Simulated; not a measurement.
The input:
Input:
```yaml
crystal:
  periodic: [false, false, false]
  atoms:
    - {symbol: Cl, position_ang: [-0.00000000, -0.00000000, -0.07094563]}
    - {symbol: H, position_ang: [0.00000000, 0.00000000, 1.20607566]}
basis:
  gaussian:
    orbitals: 6-31G
magnetization: {spin_polarized: false}
correlation: {method: mp2, electrons: all}
```

Task: Estimate the MP2 correlation energy that MP2/6-31G returns for this input.

Result: -0.0506 Eh

Task: What is the computed total energy (MP2/6-31G)?

Result: -460.0876 Eh

Task: Predict the number of basis functions from MP2/6-31G.

Result: 15
